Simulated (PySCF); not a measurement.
Frontier orbitals and the lowest excitations

Compound: C3H7FSi.
Cartesian coordinates in Å at the PBE0-D3(BJ)/def2-SVP level; atoms count from 1:
```xyz
12
C3H7FSi angstrom
C      1.346   -0.396    0.605
C      0.372    0.022   -0.473
Si    -1.034    1.215   -0.103
C     -1.011   -0.629   -0.479
F     -1.242   -1.543    0.509
H      0.875   -0.413    1.598
H      2.200    0.295    0.649
H      1.735   -1.410    0.414
H      0.820    0.083   -1.475
H     -1.203    1.615    1.315
H     -1.515    2.177   -1.127
H     -1.363   -1.001   -1.450
```

Level of theory: PySCF 2.14.0, density-fitted response routines, TDDFT CAM-B3LYP/def2-SVPD, vertical, gas phase, core orbitals frozen in the response.

Kohn–Sham orbitals with the atoms that hold most of them (Löwdin shares over 4%, at most four atoms; ? is withheld):

```tsv
orbital	ε (eV)	atoms
HOMO-3	-11.92	C1 26%, C2 17%, H6 12%, F5 12%
HOMO-2	-11.48	Si3 34%, H10 22%, H11 20%, C2 10%
HOMO-1	-9.37	?
HOMO	-8.11	?
LUMO	0.96	Si3 39%, C2 12%, H11 11%, H10 11%
LUMO+1	1.22	Si3 25%, C4 15%, C1 10%, H12 8%
LUMO+2	1.59	Si3 39%, H10 21%, H11 12%, C4 7%
```

(1) Which atoms hold the HOMO-1, and with what shares?

(2) Which atoms hold the HOMO, and with what shares?

(3) The HOMO–LUMO gap is 9.07 eV. Where does the response calculation put the lowest singlet, and from which orbitals?

## Answers

(1) C2 (bonded to 2 C, Si and H) 27%; C4 (bonded to C, F, Si and H) 24%; F5 (bonded to C) 15%; Si3 (bonded to 2 C and 2 H) 12%. By element: carbon 51% or more, fluorine 15%, silicon 12%.

(2) Si3 (bonded to 2 C and 2 H) 29%; C4 (bonded to C, F, Si and H) 22%; C2 (bonded to 2 C, Si and H) 21%; F5 (bonded to C) 10%. By element: carbon 42% or more, silicon 29%, fluorine 10%.

(3) S1 is at 6.01 eV (f = 0.0024), 3.06 eV below the gap, made of HOMO→LUMO+1 (63%), HOMO→LUMO (12%), HOMO→LUMO+2 (12%). Its leading pair isn't HOMO and LUMO; the energies of that pair differ by 9.33 eV. 

Next come S2 at 6.24 eV (f 0.186), HOMO→LUMO (83%), HOMO→LUMO+1 (12%); S3 at 6.45 eV (f 0.0027), HOMO→LUMO+3 (74%), HOMO→LUMO+2 (10%), HOMO→LUMO+1 (10%); S4 at 6.83 eV (f 0.013), HOMO→LUMO+2 (63%), HOMO-1→LUMO (16%), HOMO→LUMO+3 (11%); S5 at 6.98 eV (f 0.020), HOMO-1→LUMO (62%), HOMO→LUMO+5 (16%), HOMO→LUMO+2 (9%).

Hardware: an Arm Neoverse V1 with one thread (shared host). Cost: 32 s of wall time.
